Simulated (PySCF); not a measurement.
**Substituent effects on chemical shifts**

Parent skeleton `[SiH3:1][CH2:2][CH2:3][SiH2:4][CH2:5][Cl:6]`; one hydrogen on atom 5 is replaced by X. Hydrogens on one atom are averaged.

[PySCF: σ from GIAO-PBE0/pcSseg-1; GFN2-xTB structure; gas phase; one conformer; relativity neglected; rapidly exchanging positions averaged]

Shifts are taken against calculated references (same method and geometry level): TMS for 29Si (σref 349.16), 13C (σref 186.93), 1H (σref 31.72); 35Cl (σref 949.78) vs HCl.

Parent (X = H): Si1 -71.6, C2 5.5, C3 8.8, Si4 -38.4, C5 31.1, Cl6 22.5, H(Si1) 3.86, H(C2) 1.08, H(C3) 1.37 ppm. Effects are Δδ = δ(X) − δ(H), positive for deshielding.

Question: Give Δδ (ppm) for X = CF3, CH2F, C(S)CH3, Cl, CH2CN, cPr.

Answer: 
```
      X                           SMILES   Si1    C2    C3    Si4     C5     Cl6  H(Si1)  H(C2)  H(C3)
    CF3  FC(F)(F)[C@H](Cl)[SiH2]CC[SiH3]  +6.1  -1.0  +2.1   +7.4  +15.9   +67.8   +0.03  -0.48  -0.39
   CH2F        FC[C@H](Cl)[SiH2]CC[SiH3]  +5.5  -0.4  +0.2   +4.5  +22.1  +104.8   +0.04  -0.39  -0.42
C(S)CH3    CC(=S)[C@H](Cl)[SiH2]CC[SiH3]  +5.5  -2.7  +0.4  +15.5  +34.6  +140.4   -0.03  -0.61  -0.58
     Cl            [SiH3]CC[SiH2]C(Cl)Cl  +5.8  -1.6  +0.9  +16.1  +39.3  +195.1   +0.03  -0.47  -0.46
  CH2CN      N#CC[C@H](Cl)[SiH2]CC[SiH3]  +5.7  -1.0  +0.1  +11.4  +17.9  +110.8   +0.06  -0.42  -0.27
    cPr    [SiH3]CC[SiH2][C@@H](Cl)C1CC1  +1.2  -0.5  -3.8   +1.4  +26.2   +98.0   -0.02  +0.05  +0.08
```

Question: Which position responds most, and to which substituents?

Answer: Cl6: from +67.8 ppm with CF3 to +195.1 ppm with Cl.

Run times: 7 timed runs behind this (PBE0/pcSseg-1 NMR shielding; inputs of 17 to 24 atoms) took 35 to 90 s of wall time each (median 56 s), on one thread of Arm Neoverse N1 or Arm Neoverse V2. The hosts were shared, so the times are rough.
